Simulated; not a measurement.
Exchange energies: the exact (Fock) value of the Kohn-Sham orbitals and density-functional approximations, as 100 (|E| - |E exact|)/|E exact|, negative where the magnitude is too small. Species: Rn [Rn]; He [He]; Th4+ [Rn]; Li+ [He]. Calculated with a radial shooting solver on a logarithmic mesh with Libxc functionals: non-relativistic Kohn-Sham, exchange-only PBE, spin-polarised, spherical densities, point nucleus. Every spin shell is full or empty, so the densities are truly spherical. Functionals are evaluated on that one density, not self-consistently.

functional             Rn        He      Th4+       Li+
exact (hartree)  -387.297  -1.00853  -414.688  -1.63658
LDA                 -3.72    -13.57     -3.66    -13.88
PBE                 -0.38     -0.68     -0.38     -1.32
revPBE              -0.30     +0.80     -0.30     +0.15
RPBE                -0.27     +1.08     -0.27     +0.41
WC                  -0.64     -2.83     -0.64     -3.38
AM05                -3.54    -10.30     -3.48    -10.64
SOGGA               -1.79     -5.45     -1.77     -5.96
G96                 +0.43     +0.70     +0.43     +0.19
EV93                -0.58     +5.54     -0.59     +4.70
APBE                +0.19     +0.97     +0.18     +0.29
TPSS                -0.48     +0.74     -0.50     +0.38
r2SCAN              -0.22     +0.75     -0.24     +0.40
MS2                 -0.70     +1.00     -0.71     +0.54
MVS                 +0.04     +0.82     +0.02     +0.44

Run times: 4 timed runs behind this took 0.07 to 0.32 s of wall time each, on one thread (processor not recorded).
